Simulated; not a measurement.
Gas-phase electronic energies from the program, PBE0-D4/def2-TZVP geometries. CCSD(T)/CBS is the MP2 limit (def2-TZVPP, def2-QZVPP) plus CCSD(T) − MP2 in def2-TZVPP, frozen cores. This one scheme is used for every species. DFT in def2-TZVPP. B3LYP here is the variant with VWN-RPA as its local correlation; programs differ in this. Elements past krypton have def2 core potentials. For Sb outer-core shells are correlated without core-valence functions, which leaves a few kJ/mol of doubt a bond. Each species was taken in one conformer, which may not be the lowest.

Consider the redistribution: `CC[CH2][AlH][F]` + `C[S][SbH2]` → `C[S][AlH][F]` + `CC[CH2][SbH2]`.

(1) Is it downhill or uphill in electronic energy at CCSD(T)/CBS, and by how much? (Best estimate.)

(2) What do these levels give: PBE-D4, PBE0-D4, B3LYP-D4, ωB97X-V, ωB97M-V, B2PLYP, PBE0, HF/def2-TZVPP, SCS-MP2/def2-TZVPP, MP2/def2-QZVPP, HF/CBS(def2), MP2/CBS(def2)? (Best estimate.)

Largest T1 diagnostic among the species: 0.013.

## Answers

(1) The program gave: Downhill: ΔE = -12.9 kcal/mol.

(2) The program gave: PBE-D4 -10.8, PBE0-D4 -11.4, B3LYP-D4 -10.8, ωB97X-V -11.8, ωB97M-V -11.5, B2PLYP -11.8, PBE0 -11.1, HF/def2-TZVPP -11.7, SCS-MP2/def2-TZVPP -13.6, MP2/def2-QZVPP -13.5, HF/CBS(def2) -11.4, MP2/CBS(def2) -13.2 kcal/mol.

In def2-TZVPP, CCSD(T) changes the Hartree–Fock value by −2.1 kcal/mol (the triples alone add −0.3 kcal/mol) and MP2 changes it by −2.5 kcal/mol.

Wall times of runs on species here (8 to 13 atoms): PBE-D4/def2-TZVPP single point (4 runs), 2.1 to 3.5 s each on 2 to 4 threads; CCSD(T)/def2-TZVPP single point (4 runs), 1.7 s to 3.6 min each on 2 to 4 threads, plus one NVIDIA H100 GPU for one of the runs. They ran on Arm Neoverse V1 or Intel Xeon Platinum 8259CL (where recorded). Some hosts and some GPUs were shared with other jobs. The program was a development build.
